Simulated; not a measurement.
Kinetic energies: the exact non-interacting value of the Kohn-Sham orbitals and orbital-free approximations, as 100 (|E| - |E exact|)/|E exact|, negative where the magnitude is too small. Species: Mn2+ [Ar] 3d5; Ac78+ [Ne] 3s1. All-electron calculation, non-relativistic Kohn-Sham, PBE, spin-polarised, spherical densities, point nucleus. Program: a radial shooting solver on a logarithmic mesh with Libxc functionals. Every spin shell is full or empty, so the densities are truly spherical. Functionals are evaluated on that one density, not self-consistently.

[
 {"functional": "exact (hartree)", "Mn2+": "1149.01", "Ac78+": "15441.4"},
 {"functional": "Thomas-Fermi", "Mn2+": "-6.62", "Ac78+": "-6.15"},
 {"functional": "TF + vW", "Mn2+": "+46.15", "Ac78+": "+47.60"},
 {"functional": "TF + vW/9", "Mn2+": "-0.76", "Ac78+": "-0.17"},
 {"functional": "TF + vW/5", "Mn2+": "+3.94", "Ac78+": "+4.60"},
 {"functional": "LC94", "Mn2+": "-0.01", "Ac78+": "+0.50"},
 {"functional": "APBEK", "Mn2+": "+0.09", "Ac78+": "+0.57"},
 {"functional": "revAPBEK", "Mn2+": "+0.37", "Ac78+": "+0.86"},
 {"functional": "Perdew 92", "Mn2+": "-0.74", "Ac78+": "-0.16"},
 {"functional": "Thakkar", "Mn2+": "-0.38", "Ac78+": "+0.11"},
 {"functional": "Pearson", "Mn2+": "-1.33", "Ac78+": "-0.98"},
 {"functional": "LKT", "Mn2+": "+25.50", "Ac78+": "+27.02"},
 {"functional": "DePristo-Kress", "Mn2+": "-0.08", "Ac78+": "+0.46"}
]

Of two timed runs behind this, the shorter took 0.16 s of wall time and the longer 0.26 s, on one thread (processor not recorded).
